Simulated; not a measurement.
Polarisability of neutral uranium, [Rn] 5f3 6d1 7s2, at imaginary frequency. Method: scalar-relativistic Kohn-Sham, exchange-only LDA, spin-polarised, spherical densities, finite nucleus; open shells are filled with parallel spins first (spin-orbit coupling, left out, can overturn this in heavy ions); Fermi nuclear charge, rms radius 5.8571 fm; computed with a radial shooting solver on a logarithmic mesh with Libxc functionals. Response by self-consistent Sternheimer equations with the Hartree and adiabatic exchange-only LDA kernel, the relativistic mass of each level held fixed and spin-orbit coupling left out.

w (hartree),alpha1(iw) (bohr^3)
0.00266,164.2
0.0143,161.4
0.0360,148.8
0.0697,122.9
0.118,89.62
0.186,59.21
0.280,37.36
0.413,23.46
0.605,14.86
0.892,9.330
1.35,5.575
2.12,3.036
3.59,1.432
6.94,0.5218
17.5,0.1157

Static values: alpha1 = 164.3 bohr^3 (24.35 angstrom^3; uncoupled 349.4). Recommended static value: 129 bohr^3 (Schwerdtfeger and Nagle, 2023 table).

Timing: the calculation behind this needed 2.9 s (wall time) on one thread (processor not recorded).
